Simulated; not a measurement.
Initial-state core-level shifts of the mendelevium ion Md3+ when its valence configuration changes from [Rn] 5f12. All-electron calculation, Dirac Kohn-Sham, PBE, spin-unpolarised, spherical densities, finite nucleus; open shells are shared between the two j in proportion to 2j + 1; Fermi nuclear charge, rms radius 5.89 fm (estimated from 0.836 A^(1/3) + 0.57 fm). Program: a radial shooting solver on a logarithmic mesh with Libxc functionals. Shifts are changes of the shell-averaged eigenvalues in eV (positive: less bound); the change of the density at the nucleus, which sets a Mossbauer isomer shift, is in e/bohr^3, on a base of 1.328e+07.

\begin{tabular}{lrrrrr}
valence & 1s & 2p & 5s & 6s & density at nucleus \\ \hline
5f11.5 7s0.5 & -3.901 & -4.090 & -4.184 & -3.073 & +429 \\
5f11.5 7p0.5 & -4.707 & -4.881 & -4.972 & -3.858 & +144 \\
5f10 6d2 & -12.256 & -12.844 & -13.259 & -8.282 & +499 \\
5f10.5 6d1 7s0.5 & -10.089 & -10.576 & -10.874 & -7.252 & +700 \\
5f11 7p1 & -9.551 & -9.912 & -10.079 & -7.744 & +300 \\
5f10 7s2 & -16.433 & -17.270 & -17.546 & -12.519 & +1956 \\
5f11 7s1 & -7.949 & -8.339 & -8.512 & -6.191 & +899 \\
5f10.5 6d0.5 7s1 & -11.100 & -11.645 & -11.913 & -8.290 & +1048 \\
5f11 6d1 & -6.005 & -6.283 & -6.508 & -4.165 & +239 \\
\end{tabular}

Time and hardware: 10 timed runs behind this took 0.2 to 0.24 s of wall time each (median 0.22 s), on one thread (processor not recorded).
